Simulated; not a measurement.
Reactions of `CC[Si](N)(O)Br`.

Isolated molecules relaxed with PBE0-D4/def2-TZVP; ΔE leaves out vibrations. CCSD(T)/CBS adds triple-zeta CCSD(T) − MP2 to the extrapolated MP2 energy (def2 sets, frozen cores). This one scheme is used for every species. def2 core potentials past Kr. For Br, Te outer-core shells are correlated without core-valence functions, which leaves a few kJ/mol of doubt a bond. Scalar relativity is left out up to krypton. Each species was taken in one conformer, which may not be the lowest.

Question: Order these by ΔE at CCSD(T)/CBS, lowest first. (An estimate is asked.)
A. `CC[Si](N)(O)Br` + `COB(C)F` → `CCOB(C)F` + `C[Si](N)(O)Br`
B. `CC[Si](N)(O)Br` + `OCCO` → `COCCO` + `C[Si](N)(O)Br`
C. `CC[Si](N)(O)Br` + H₂Te → `CC[TeH]` + `N[SiH](O)Br`
D. `CC[Si](N)(O)Br` + `CC(N)F` → `N[Si](O)(F)Br` + `CCC(C)N`

Answer: D (-149.8 kJ/mol), A (-31.5 kJ/mol), B (+26.5 kJ/mol), C (+36.5 kJ/mol).

Largest T1 diagnostic: 0.012, for `COB(C)F`.

Wall-clock times of runs on species here: PBE0-D4/def2-TZVP vibrational analysis (7 runs), 1.5 s to 4 min each. They ran on 2 to 4 threads of various Arm Neoverse and Intel Xeon processors (where recorded). Some shared hosts; development build.
